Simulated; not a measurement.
Er3+, 65 electrons, occupied as [Xe] 4f11.

Calculated with a radial shooting solver on a logarithmic mesh with Libxc functionals: Dirac Kohn-Sham, LDA (Slater exchange, Perdew-Zunger correlation), spin-unpolarised, spherical densities, finite nucleus; open shells fill j = l - 1/2 first; Fermi nuclear charge, rms radius 5.2516 fm.

Energy parts (eV):
total: -356156.08
kinetic: 392930.05
electron-nucleus: -879270.30
Hartree: 137527.58
exchange-correlation: -7343.41

Orbitals (lengths in bohr, moments of r in powers of bohr; <r^-3> diverges for s and p1/2; r(90%) holds 90 % of the orbital's charge):
\begin{tabular}{lrrrrrr}
orbital & occ. & eigenvalue (eV) & <r^-3> & r(90%) & <r^2> & small-component weight \\ \hline
1s1/2 & 2 & -57275.15 & - & 0.0370 & 0.0005688 & 6.47e-02 \\
2s1/2 & 2 & -9645.779 & - & 0.134 & 0.008788 & 1.44e-02 \\
2p1/2 & 2 & -9193.578 & - & 0.118 & 0.006334 & 1.45e-02 \\
2p3/2 & 4 & -8277.826 & 12180 & 0.128 & 0.007553 & 1.33e-02 \\
3s1/2 & 2 & -2186.901 & - & 0.331 & 0.05807 & 4.65e-03 \\
3p1/2 & 2 & -1987.704 & - & 0.323 & 0.05370 & 4.60e-03 \\
3p3/2 & 4 & -1795.463 & 2654 & 0.342 & 0.06056 & 4.26e-03 \\
3d3/2 & 4 & -1452.970 & 452.1 & 0.314 & 0.04768 & 4.14e-03 \\
3d5/2 & 6 & -1410.919 & 395.2 & 0.320 & 0.04958 & 4.05e-03 \\
4s1/2 & 2 & -457.6321 & - & 0.731 & 0.2917 & 1.50e-03 \\
4p1/2 & 2 & -377.9733 & - & 0.753 & 0.3043 & 1.42e-03 \\
4p3/2 & 4 & -334.4052 & 601.5 & 0.798 & 0.3424 & 1.29e-03 \\
4d3/2 & 4 & -202.8714 & 87.89 & 0.867 & 0.3855 & 1.11e-03 \\
4d5/2 & 6 & -194.9324 & 75.47 & 0.883 & 0.4004 & 1.08e-03 \\
4f5/2 & 6 & -36.2926 & 11.56 & 1.30 & 0.7519 & 6.74e-04 \\
4f7/2 & 5 & -35.1332 & 11.07 & 1.33 & 0.7794 & 6.59e-04 \\
5s1/2 & 2 & -82.0940 & - & 1.77 & 1.699 & 3.18e-04 \\
5p1/2 & 2 & -59.8093 & - & 2.00 & 2.116 & 2.56e-04 \\
5p3/2 & 4 & -53.8715 & 80.82 & 2.14 & 2.423 & 2.24e-04 \\
\end{tabular}

The highest occupied level is 4f7/2 at -35.133 eV. The electron density at the nucleus is 8.692e+05 e/bohr^3. Summed over all electrons, <r^2> = 33.25 bohr^2, which gives a Langevin (diamagnetic) susceptibility term of -26.3 x 10^-6 cm^3/mol. The density falls to 0.001 e/bohr^3 at r = 3.13 bohr.

Time and hardware: the run behind this took 0.19 s on one thread (processor not recorded).
